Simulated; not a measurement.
Values are calculated unless marked as measured or tabulated.
Dispersion coefficients C6 (hartree bohr^6) between ground-configuration atoms and ions, from the Casimir-Polder integral (3/pi) of alpha_A(iw) alpha_B(iw). Code: a radial shooting solver on a logarithmic mesh with Libxc functionals. Model: scalar-relativistic Kohn-Sham, LB94 model potential, spin-polarised, spherical densities, finite nucleus; open shells are filled with parallel spins first (spin-orbit coupling, left out, can overturn this in heavy ions); Fermi nuclear charge, rms radius of each element as measured or else 0.836 A^(1/3) + 0.57 fm. Response by self-consistent Sternheimer equations with the Hartree and adiabatic LDA kernel, the relativistic mass of each level held fixed and spin-orbit coupling left out. For heavy and open-shell atoms this level of theory can miss by tens of per cent.

C6,Hg3+,Ga,Tl3+,Hf+,Sb3+,Sr+,In,Tb+,Sc,Db
Hg3+,32.65,,,,,,,,,
Ga,77.38,313.6,,,,,,,,
Tl3+,31.71,73.92,30.82,,,,,,,
Hf+,92.30,350.4,88.36,394.6,,,,,,
Sb3+,36.11,104.5,34.86,121.5,42.96,,,,,
Sr+,90.57,397.2,86.42,438.2,124.8,521.9,,,,
In,97.58,382.4,93.35,428.6,129.7,483.6,467.2,,,
Tb+,89.38,359.5,85.53,400.7,119.2,463.2,439.1,416.9,,
Sc,120.4,566.3,114.6,621.5,171.5,746.8,687.3,659.1,1075,
Db,126.6,474.1,121.2,534.2,165.6,593.5,580.3,543.0,840.1,724.0

Static polarisabilities (bohr^3): Hg3+ ([Xe] 4f14 5d9) 5.568, Ga ([Ar] 3d10 4s2 4p1) 42.20, Tl3+ ([Xe] 4f14 5d10) 5.243, Hf+ ([Xe] 4f14 5d1 6s2) 42.59, Sb3+ ([Kr] 4d10 5s2) 9.200, Sr+ ([Kr] 5s1) 67.65, In ([Kr] 4d10 5s2 5p1) 50.82, Tb+ ([Xe] 4f9 6s1) 53.71, Sc ([Ar] 3d1 4s2) 96.58, Db ([Rn] 5f14 6d3 7s2) 59.37. The combination rule 2 Ca Cb / ((alpha_b/alpha_a) Ca + (alpha_a/alpha_b) Cb) gives 691.0 for Sc-In, against 687.3 from the integral.

Run times: 10 timed runs behind this needed 1.3 to 4.6 s of wall time each (median 2.7 s), on one thread (processor not recorded).
